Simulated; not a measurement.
# C2HBSe: structure from calculated spectroscopic constants

These gas-phase data were calculated for one isomer of C2HBSe at BLYP-D3(BJ)/def2-SVP (harmonic, unscaled wavenumbers; equilibrium rotational constants with average atomic masses):

- rotational constants: 1.813 GHz
- all wavenumbers above 1500 cm⁻¹: 2783, 2010

Candidates:

(1) `B=C=C=[Se]`, a singlet
(2) `[CH+]=[B-]=C=[Se]`, a singlet
(3) `C#CB=[Se]`, a singlet

Q: Which structure fits?

A: Candidate (1). No mode falls between 3300 and 3560 cm⁻¹, where the ≡C–H stretch of (3) would stand. The band at 2783 cm⁻¹ lies where the B–H stretch is expected; (2) has no mode between 2350 and 2900 cm⁻¹.

The same quantities for all candidates:

|  | rotational constants (GHz) | wavenumbers above 1500 cm⁻¹ | E above the lowest, BLYP-D3(BJ)/def2-SVP (kcal/mol) |
| --- | --- | --- | --- |
| (1) | 1.813 | 2783, 2010 | 22.3 |
| (2) | 1.684 | 3309, 1868 | 52.1 |
| (3) | 1.63 | 3382, 2087 | 0.0 |

Each candidate is one conformer. Programs: an electronic-structure code.

Timing: 6 timed runs behind this (inputs of 5 atoms) took 15 to 80 s of wall time each (median 45 s), on one thread of Intel Xeon at 2.5 GHz (Skylake/Cascade Lake). The hosts were shared, so the times are rough. The program was a development build.
